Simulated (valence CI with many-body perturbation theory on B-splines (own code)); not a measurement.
# E1 line list for Th LIX

Calculated by configuration interaction combined with many-body perturbation theory (CI+MBPT): four valence electrons over a frozen Dirac-Fock core [Ar] 3d10, radial functions for each j: 11 s, 11 p, 9 d, 7 f, 5 g, 2 h, 1 i, with the one-electron correlation potential Σ1 (screened to all orders), the two-electron term Σ2, the three-electron term Σ3, Breit, model QED; selected single and double excitations, second order for the rest (own B-spline code, finite nucleus).

The last digits are not significant, and no measured levels were compared; by estimate large intervals hold to a few tenths of a per cent, small ones and those within an open d or f shell to about a per cent.

Lines 151 to 200 of 253 in falling wavelength, among levels below 1006.92 eV, chosen from the strongest by gf and those to the six lowest levels. Wavelengths and rates use the calculated energies. Electric multipoles are in the length gauge, E1 and E2 with the static RPA response of the core. Weak lines are less certain than strong ones. Lines between different terms over intervals too small for the method are left out, as are lines whose strength nearly cancels. The highest levels of a list are the least certain.

Levels are named by their leading jj configuration (3d3/2^4 stands for four electrons in 3d with j = 3/2), which in mixed levels can hold well under half, so a name can repeat and another be missing. Letters in brackets count levels of one name in rising energy.

```
λ vac (Å)                           Upper                   Lower   A (s⁻¹)  log gf  Branch %
    28.86      (4s 4p1/2 4p3/2^2) J=1 [a]  (4s^2 4p1/2 4p3/2) J=2  1.40e+11   -1.28       5.9
    28.85                (4s 4p3/2^3) J=1      (4s^2 4p3/2^2) J=0  1.92e+12   -0.14      30.6
    28.82  (4s 4p1/2 4p3/2 4d3/2) J=3 [b]  (4s^2 4p1/2 4d3/2) J=2  5.39e+11   -0.33      11.7
    28.82          (4s 4p1/2^2 4p3/2) J=1      (4s^2 4p1/2^2) J=0  1.79e+12   -0.18      95.1
    28.77  (4s 4p1/2 4p3/2 4d3/2) J=1 [b]  (4s^2 4p1/2 4d3/2) J=2  1.02e+12   -0.42      22.3
    28.74      (4s 4p1/2 4p3/2^2) J=2 [b]  (4s^2 4p1/2 4p3/2) J=2  3.23e+12    0.30      97.8
    28.69  (4s 4p1/2 4p3/2 4d3/2) J=2 [c]  (4s^2 4p1/2 4d3/2) J=2  2.60e+11   -0.79       4.7
    28.61      (4s 4p1/2 4p3/2^2) J=1 [b]  (4s^2 4p1/2 4p3/2) J=2  2.86e+12    0.02      67.4
    28.56  (4s 4p1/2 4p3/2 4d3/2) J=1 [c]  (4s^2 4p1/2 4d3/2) J=2  2.39e+12   -0.06      57.8
    28.55  (4s 4p1/2 4p3/2 4d5/2) J=1 [c]  (4s^2 4p1/2 4d5/2) J=2  1.08e+12   -0.40      52.6
    28.52  (4s 4p1/2 4p3/2 4d5/2) J=2 [c]  (4s^2 4p1/2 4d5/2) J=3  1.94e+12    0.07      65.5
    28.51  (4s 4p1/2 4p3/2 4d3/2) J=3 [c]  (4s^2 4p1/2 4d3/2) J=2  3.06e+12    0.42      78.6
    28.49      (4s 4p1/2 4p3/2^2) J=1 [a]  (4s^2 4p1/2 4p3/2) J=1  2.18e+12   -0.10      91.9
    28.44  (4s 4p1/2 4p3/2 4d5/2) J=2 [c]  (4s^2 4p1/2 4d5/2) J=2  2.07e+11   -0.90       7.0
    28.44           (4p1/2^2 4p3/2^2) J=2  (4s 4p1/2^2 4p3/2) J=2  1.14e+12   -0.16      41.0
    28.41  (4s 4p1/2 4p3/2 4d5/2) J=3 [d]  (4s^2 4p1/2 4d5/2) J=3  2.01e+12    0.23      60.8
    28.37      (4s 4p1/2 4p3/2^2) J=2 [b]  (4s^2 4p1/2 4p3/2) J=1  3.10e+10   -1.73       0.9
    28.24      (4s 4p1/2 4p3/2^2) J=1 [b]  (4s^2 4p1/2 4p3/2) J=1  1.34e+12   -0.32      31.5
    28.24  (4s 4p1/2 4p3/2 4d5/2) J=2 [d]  (4s^2 4p1/2 4d5/2) J=3  7.75e+11   -0.33      18.8
    28.16  (4s 4p1/2 4p3/2 4d5/2) J=2 [d]  (4s^2 4p1/2 4d5/2) J=2  1.63e+12   -0.01      39.5
    28.06                (4s 4p3/2^3) J=1      (4s^2 4p3/2^2) J=2  4.34e+12    0.19      69.3
    27.53  (4s 4p1/2 4p3/2 4d3/2) J=1 [d]  (4s^2 4p1/2 4d3/2) J=2  9.86e+10   -1.47       1.2
    27.47  (4s 4p1/2 4p3/2 4d3/2) J=0 [a]  (4s 4p1/2^2 4p3/2) J=1  2.02e+11   -1.64      81.9
    27.45  (4s 4p1/2 4p3/2 4d3/2) J=1 [a]  (4s 4p1/2^2 4p3/2) J=1  1.65e+07   -5.25       0.0
    27.41  (4s 4p1/2 4p3/2 4d3/2) J=2 [a]  (4s 4p1/2^2 4p3/2) J=1  1.29e+11   -1.14      21.7
    27.27  (4s 4p1/2 4p3/2 4d3/2) J=2 [d]  (4s^2 4p1/2 4d3/2) J=2  6.10e+11   -0.47       7.3
    26.37  (4s 4p1/2 4p3/2 4d5/2) J=2 [a]  (4s^2 4p1/2 4d3/2) J=2  6.08e+09   -2.50       0.6
    26.34  (4s 4p1/2 4p3/2 4d3/2) J=1 [a]  (4s 4p1/2^2 4p3/2) J=2  4.86e+10   -1.82      38.2
    26.30  (4s 4p1/2 4p3/2 4d3/2) J=2 [a]  (4s 4p1/2^2 4p3/2) J=2  3.16e+11   -0.79      53.2
    26.09  (4s 4p1/2 4p3/2 4d3/2) J=3 [a]  (4s 4p1/2^2 4p3/2) J=2  7.45e+10   -1.27      46.5
    26.02  (4s 4p1/2 4p3/2 4d3/2) J=2 [b]  (4s 4p1/2^2 4p3/2) J=1  8.85e+10   -1.35       3.4
    25.96  (4s 4p1/2 4p3/2 4d5/2) J=3 [a]  (4s^2 4p1/2 4d3/2) J=2  3.10e+08   -3.66       0.0
    25.74  (4s 4p1/2 4p3/2 4d3/2) J=1 [b]  (4s 4p1/2^2 4p3/2) J=1  1.62e+11   -1.32       3.6
    25.68  (4s 4p1/2 4p3/2 4d3/2) J=2 [c]  (4s 4p1/2^2 4p3/2) J=1  2.00e+10   -2.01       0.4
    25.65  (4s 4p1/2 4p3/2 4d5/2) J=3 [b]  (4s^2 4p1/2 4d3/2) J=2  1.58e+09   -2.96       0.1
    25.61  (4s 4p1/2 4p3/2 4d5/2) J=1 [a]  (4s^2 4p1/2 4d3/2) J=2  3.13e+10   -2.03       2.9
    25.57  (4s 4p1/2 4p3/2 4d3/2) J=1 [c]  (4s 4p1/2^2 4p3/2) J=1  3.55e+10   -1.98       0.9
    25.45  (4s 4p1/2 4p3/2 4d5/2) J=2 [b]  (4s^2 4p1/2 4d3/2) J=2  3.45e+09   -2.78       0.3
    25.32              (4s^2 4d3/2^2) J=2  (4s^2 4p1/2 4d3/2) J=1  5.75e+12    0.44      55.1
    25.16  (4s 4p1/2 4p3/2 4d5/2) J=3 [c]  (4s^2 4p1/2 4d3/2) J=2  5.86e+08   -3.41       0.0
    25.01  (4s 4p1/2 4p3/2 4d3/2) J=2 [b]  (4s 4p1/2^2 4p3/2) J=2  6.74e+11   -0.50      26.1
    24.98  (4s 4p1/2 4p3/2 4d5/2) J=1 [b]  (4s^2 4p1/2 4d3/2) J=2  3.02e+09   -3.07       0.2
    24.95          (4s^2 4p3/2 4d3/2) J=2  (4s^2 4p1/2 4p3/2) J=2  3.59e+12    0.22      58.9
    24.84          (4s^2 4p3/2 4d3/2) J=3  (4s^2 4p1/2 4p3/2) J=2  4.26e+12    0.44     100.0
    24.83          (4s^2 4p3/2 4d3/2) J=1  (4s^2 4p1/2 4p3/2) J=2  6.65e+11   -0.73      12.8
    24.79  (4s 4p1/2 4p3/2 4d3/2) J=3 [b]  (4s 4p1/2^2 4p3/2) J=2  4.00e+12    0.41      86.8
    24.75  (4s 4p1/2 4p3/2 4d3/2) J=1 [b]  (4s 4p1/2^2 4p3/2) J=2  3.29e+12   -0.04      72.3
    24.74  (4s 4p1/2 4p3/2 4d3/2) J=1 [d]  (4s 4p1/2^2 4p3/2) J=1  6.17e+12    0.23      77.6
    24.70  (4s 4p1/2 4p3/2 4d3/2) J=2 [c]  (4s 4p1/2^2 4p3/2) J=2  5.13e+12    0.37      93.2
    24.68          (4s^2 4p3/2 4d3/2) J=2  (4s^2 4p1/2 4p3/2) J=1  2.50e+12    0.06      40.9
```

(1) How does gf follow from A for the line at 27.27 Å?

## Answers

(1) gf = 1.4992 × (2J+1)_upper × A / σ², with σ = 3667465 cm⁻¹ and 2J+1 = 5: gf = 0.340.

Time and hardware: the calculation behind this took 3.4 min on one thread of Arm Neoverse V1. The host was shared with other jobs, which can slow a run.
